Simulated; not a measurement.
Polarisability of neutral chlorine, [Ne] 3s2 3p5, at imaginary frequency. Calculated with a radial shooting solver on a logarithmic mesh with Libxc functionals: scalar-relativistic Kohn-Sham, PBE, spin-polarised, spherical densities, finite nucleus; open shells are filled with parallel spins first; Fermi nuclear charge, rms radius 3.3654 fm. Response by self-consistent Sternheimer equations with the Hartree and adiabatic LDA kernel, the relativistic mass of each level held fixed and spin-orbit coupling left out.

w (hartree)  alpha1(iw) (bohr^3)
0.00266                    15.83
0.0143                     15.81
0.0360                     15.73
0.0697                     15.49
0.118                      14.90
0.186                      13.77
0.280                      11.98
0.413                      9.609
0.605                      6.967
0.892                      4.485
1.35                       2.523
2.12                       1.224
3.59                      0.5052
6.94                      0.1702
17.5                     0.03746

Static values: alpha1 = 15.83 bohr^3 (2.345 angstrom^3; uncoupled 23.66). C6 = 100.2, triple-dipole C9 = 1145 atomic units. One-pole (London) frequency 4 C6 / (3 alpha1^2) = 0.533 hartree, against 0.298 for minus the highest occupied eigenvalue. Recommended static value: 14.6 bohr^3 (Schwerdtfeger and Nagle, 2023 table).

Timing: the calculation behind this took 1.1 s (wall time) on one thread (processor not recorded).
